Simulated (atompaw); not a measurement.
PBE PAW (atompaw) dataset for Os, scalar-relativistic all-electron reference.

Input for atompaw 4.2.0.5:

```
Os 76
GGA-PBE scalarrelativistic loggrid 2001 logderivrange -9 5 351
6 6 5 4 0 0
6 0 1
6 1 0
5 2 7
0 0 0
c
c
c
c
v
v
c
c
c
v
v
c
c
v
v
3
2.20 1.90 1.90 1.70
n
n
y
0.9
n
y
-1.6
n
custom polynom vanderbiltortho sinc
4 -0.5 troulliermartins
1.30
2.20
1.75
2.20
2.20
2.20
0.95
0.95
PWSCFOUT
UPFDX 0.0125d0 UPFXMIN -7.d0 UPFZMESH 76.d0
END
```

Command:

```bash
atompaw < Os.input > Os.log
```

Resulting log (summary file):

```
Completed calculations for Os (AE)

 Exchange-correlation type: GGA, Perdew-Burke-Ernzerhof

 Radial integration grid is logarithmic
 r0 =   9.0108695E-05 h =   6.8482608E-03   n =      2001 rmax =   8.0000000E+01

 Scalar relativistic calculation

 AEatom converged in  38 iterations
   nz     =  76.00
   delta  =       2.841987206112E-15

 All Electron Orbital energies:
  n  l      occupancy      energy
  1  0      2.0000000E+00 -5.4299734E+03
  2  0      2.0000000E+00 -9.4551730E+02
  3  0      2.0000000E+00 -2.1989900E+02
  4  0      2.0000000E+00 -4.6266158E+01
  5  0      2.0000000E+00 -6.5552873E+00
  6  0      1.0000000E+00 -3.9915075E-01
  2  1      6.0000000E+00 -8.2317859E+02
  3  1      6.0000000E+00 -1.8398417E+02
  4  1      6.0000000E+00 -3.4488833E+01
  5  1      6.0000000E+00 -3.5744116E+00
  6  1      0.0000000E+00 -7.2619698E-02
  3  2      1.0000000E+01 -1.4389702E+02
  4  2      1.0000000E+01 -1.9875447E+01
  5  2      7.0000000E+00 -3.4577370E-01
  4  3      1.4000000E+01 -3.6412480E+00

 Total energy
   Total                    :   -34507.68391860875272

 ---
 Completed calculations for Os (SC)

 Exchange-correlation type: GGA, Perdew-Burke-Ernzerhof

 Radial integration grid is logarithmic
 r0 =   9.0108695E-05 h =   6.8482608E-03   n =      2001 rmax =   8.0000000E+01

 Scalar relativistic calculation

 SCatom converged in   4 iterations
   nz     =  76.00
   delta  =       1.930433081527E-15

 Valence Electron Orbital energies:
  n  l      occupancy      energy
   5  0      2.0000000E+00 -6.5552873E+00
   6  0      1.0000000E+00 -3.9915075E-01
   5  1      6.0000000E+00 -3.5744116E+00
   6  1      0.0000000E+00 -7.2619696E-02
   5  2      7.0000000E+00 -3.4577370E-01
   4  3      1.4000000E+01 -3.6412480E+00

 Total energy
   Total                    :   -34507.68391853682988
   Valence                  :    -1482.66751030851606

 PAW parameters:
       lmax =            3
         rc =    2.2111181458640043
        irc =         1477
   rc_shape =    1.9018554669875338
    rc_vloc =    1.9018554669875338
    rc_core =    1.7044667605570127
   Vloc: Norm-conserving Troullier-Martins with l= 4;e=  -5.0000E-01
   Projector type: polynomial pseudization + Vanderbilt ortho.
   Sinc^2 compensation charge shape zeroed at   1.9019E+00

 Number of basis functions     8
 No.   n  nodes  l      Energy         Cp coeff         Occ
  1    5    4    0   -0.6555287E+01  0.1687561E+00  0.2000000E+01
  2    6    5    0   -0.3991508E+00  0.4253398E+01  0.1000000E+01
  3    5    3    1   -0.3574412E+01  0.4573546E+00  0.6000000E+01
  4    6    4    1   -0.7261970E-01  0.3139836E+02  0.0000000E+00
  5    5    2    2   -0.3457737E+00  0.3423594E+01  0.7000000E+01
  6  999    3    2    0.9000000E+00  0.4176206E-01  0.0000000E+00
  7    4    0    3   -0.3641248E+01  0.8768408E+01  0.1400000E+02
  8  999    1    3   -0.1600000E+01  0.5885300E+03  0.0000000E+00

 Eigenvalues of overlap operator (in the basis of projectors):
    1        5.32602112E-02
    2        3.83134316E-01
    3        7.40902940E-01
    4        9.17853328E+00
    5        5.12505994E+01
    6        2.76480086E+02
    7        1.82912575E+03
    8        4.43666970E+03

 Orbital leakage outside PAW augmentation regions
   orb  is_core?  %out_of_sphere
   1 0    T           0.00
   2 0    T           0.00
   3 0    T           0.00
   4 0    T           0.00
   5 0    F           0.33
   6 0    F          77.86
   2 1    T           0.00
   3 1    T           0.00
   4 1    T           0.00
   5 1    F           1.92
   6 1    F          95.88
   3 2    T           0.00
   4 2    T           0.00
   5 2    F          28.35
   4 3    F           0.04

 Summary of PAW energies
   Total valence energy     :  -1482.66751261166519
   Smooth energy            :    139.86081367346458
   One center               :  -1622.52832628512965
   Smooth kinetic           :    209.03076951046387
   Vloc energy              :    -53.63024438764649
   Smooth exch-corr         :    -30.32006902696877
   One-center xc            :   -646.23596960333100
```

The run took about 22 s on one core of a shared server CPU.
